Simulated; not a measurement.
The gradient vanishes at this geometry of Al2H4O2.

```xyz
8

O     -2.5046    -0.0769     0.6389
Al    -1.0059    -0.8647     0.4815
O      0.3755    -0.0631    -0.0763
Al     1.8190     0.6334    -0.6199
H     -2.6475     0.8474     0.4246
H     -0.9555    -2.3761     0.8773
H      2.1390     0.6013    -2.1610
H      2.7800     1.2985     0.4349
```
Charge 0, spin multiplicity 1.

Q: Minimum or saddle, according to frozen-core MP2/def2-TZVP, restricted?

A: Minimum. Modes (cm⁻¹): 64, 71, 81, 252, 365, 503, 520, 572, 612, 647, 706, 822, 866, 1098, 1996, 1997, 2040, 3921.
